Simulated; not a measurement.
Reactions of C₅H₉N (`CC(C)(C)C#N`).

Computed with an electronic-structure code on PBE0-D4/def2-TZVP structures; ΔE is electronic, products minus reactants. CCSD(T)/CBS adds triple-zeta CCSD(T) − MP2 to the extrapolated MP2 energy (def2 sets, frozen cores). This one scheme is used for every species, atoms too. Open shells (•) are unrestricted, without spin–orbit coupling. Spin–orbit coupling would lower the free atoms: a little for C. For Ge outer-core shells are correlated without core-valence functions, so the limit isn't a true one: a few kJ/mol of doubt a bond, and 10 to 20 or more in all where bonds break to atoms. Scalar relativity is left out up to krypton. One conformer a species, not always the lowest.

(1) Order these by ΔE at CCSD(T)/CBS, lowest first. (An estimate is asked.)
A. `CC(C)(C)C#N` → `[C-]#[N+]C(C)(C)C`
B. `CC(C)(C)C#N` + `O[SiH](S)S` → `CS[SiH](O)S` + `CC(C)C#N`
C. `CC(C)(C)C#N` + `[SiH3][O][GeH3]` → `C[SiH2][O][GeH3]` + `CC(C)C#N`
D. `CC(C)(C)C#N` → `CCC(C)C#N`
E. `CC(C)(C)C#N` → `CC(C)C#N` + `[CH2]` (triplet)
F. `CC(C)(C)C#N` + `CCN` → `CCNC(C)(C)C` + `C#N`
G. `CC(C)(C)C#N` → 5 C• + 9 H• + N•

Largest T1 diagnostic: 0.014, for `C#N`.

Answers

(1) C (-40.8 kJ/mol), D (+6.0 kJ/mol), B (+18.6 kJ/mol), F (+58.0 kJ/mol), A (+80.6 kJ/mol), E (+444.4 kJ/mol), G (+6275.1 kJ/mol).

Wall times of runs on species here: PBE0-D4/def2-TZVP vibrational analysis (10 runs), 1.9 s to 5.7 min each. They ran on 2 to 4 threads of various AMD EPYC, Arm Neoverse and Intel Xeon processors (where recorded), plus one NVIDIA H100 GPU for 3 of the runs. Some shared hosts and GPUs; development build.
